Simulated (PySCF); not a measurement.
A side-by-side comparison of computed properties.

First species: C2H8BN.
InChI=1S/C2H8BN/c1-4(2)3/h3H2,1-2H3

Second species: SnCl₄.
Z-matrix (Å and degrees, PBE0-D3(BJ)/def2-SVP geometry), rows numbered from 1:
```
Sn
Cl  1  2.3162
Cl  1  2.3117  2  109.10
Cl  1  2.3161  2  110.04  3  -119.69
Cl  1  2.3154  2  110.16  3   119.34
```

Levels: wB97X-D/def2-SVPD for dipole moment, HOMO energy, LUMO energy, HOMO–LUMO gap and static isotropic polarisability; TDDFT wB97X-D/def2-SVPD for lowest singlet excitation; TDA wB97X-D/def2-SVPD for lowest triplet excitation (Tamm–Dancoff); ΔSCF wB97X-D/def2-SVPD for vertical ionisation energy; PBE0-D3(BJ)/def2-SVP for rotational constant A and rotational constant C. Geometries: PBE0-D3(BJ)/def2-SVP. Each structure is a single optimised conformer of the isolated species (atoms past krypton carry core potentials, spin–orbit coupling is left out). Electronic properties by PySCF.

```tsv
property	column X	column Y
dipole moment	1.93 D	0.06 D
HOMO energy	-9.30 eV	-11.75 eV
LUMO energy	2.10 eV	-2.09 eV
HOMO–LUMO gap	11.40 eV	9.66 eV
lowest singlet excitation	7.11 eV	5.12 eV
lowest triplet excitation (Tamm–Dancoff)	5.35 eV	4.76 eV
static isotropic polarisability	50.8 au	92.5 au
vertical ionisation energy	9.57 eV	12.16 eV
rotational constant A	9.144 GHz	1.017 GHz
rotational constant C	4.834 GHz	1.004 GHz
```

**Question.** Which column belongs to which species?

**Answer.** Column X is the first species and column Y the second. The first has 12 atoms and 32 electrons, the second 5 and 118.

**Question.** How does each property change from the first species to the second?

**Answer.** dipole moment -1.87 D; HOMO energy -2.45 eV; LUMO energy -4.19 eV; HOMO–LUMO gap -1.74 eV; lowest singlet excitation -1.99 eV; lowest triplet excitation (Tamm–Dancoff) -0.59 eV; static isotropic polarisability +41.7 au; vertical ionisation energy +2.59 eV; rotational constant A -8.127 GHz; rotational constant C -3.830 GHz.

On the first: The principal polarisabilities are 40.7, 52.0 and 59.6 au; their mean is the isotropic value. In atomic units the dipole is 0.76 e·bohr (1 au = 2.5417 D).

On the second: The vertical singlet–triplet gap S1 − T1 is 0.36 eV (TDDFT singlet less Tamm–Dancoff triplet). The polarisability is 13.70 Å³ as a volume (1 au = 0.148185 Å³). Atoms past krypton carry effective core potentials; spin–orbit coupling is left out.

Wall times with 5 to 12 atoms in the input: PBE0-D3(BJ)/def2-SVP geometry optimisation (2 runs), 18 s each; TDDFT wB97X-D/def2-SVPD (2 runs), 36 to 71 s each. They ran on one thread of Intel Xeon at 2.7 GHz (where recorded). Each time covers all that its run computed. Some hosts were shared with other jobs, which can slow a run.
